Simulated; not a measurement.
The first iterations of a band of FH + GeH4 (7 atoms, charge 0, multiplicity 1).

Theory: RKS revPBE-D4/def2-SVP.

```yaml
movable_images: 9
climbing_image: yes
spring: 5.0 eV/Å²
optimiser: quadratic models (default)
start_path: through a guess of the saddle point
force_threshold: 0.05 eV/Å
iteration_limit: 60
end_points: relaxed
```

Image 0:

```xyz
7
Properties=species:S:1:pos:R:3
Ge 0.257 0.000 -0.116
H 0.192 0.000 1.444
H 1.756 0.000 -0.513
H -0.434 1.274 -0.652
H -0.434 -1.274 -0.652
F -2.521 0.000 1.384
H -1.701 0.000 1.837
```

Image 10:

```xyz
7
Properties=species:S:1:pos:R:3
Ge -0.234 0.001 -0.795
H -0.560 -0.002 3.547
H 1.146 0.002 -0.088
H -0.469 1.287 -1.628
H -0.469 -1.288 -1.625
F -1.460 0.002 0.489
H -0.839 -0.001 2.833
```

| iteration | highest image above the first end (eV) | largest band force component (eV/Å) |
| --- | --- | --- |
| 1 | 2.775 | 4.097 |
| 2 | 1.810 | 2.332 |
| 3 | 1.402 | 3.872 |
| 4 | 1.502 | 2.645 |

Does the band converge within its limit, and where does its top end?

It converged. It ended after 14 iterations with the highest image 1.399 eV above the first end. A vibrational analysis at the climbing image gives 2 clearly imaginary modes (1008i, 193i cm⁻¹): a point of higher order, so a lower path passes nearby. The orbitals stay closed-shell, which can raise the energy where a bond breaks towards radicals; this wasn't checked here.

The run took 4.9 min on 1 thread of Arm Neoverse N1, on a shared host, peak memory 0.13 GiB.
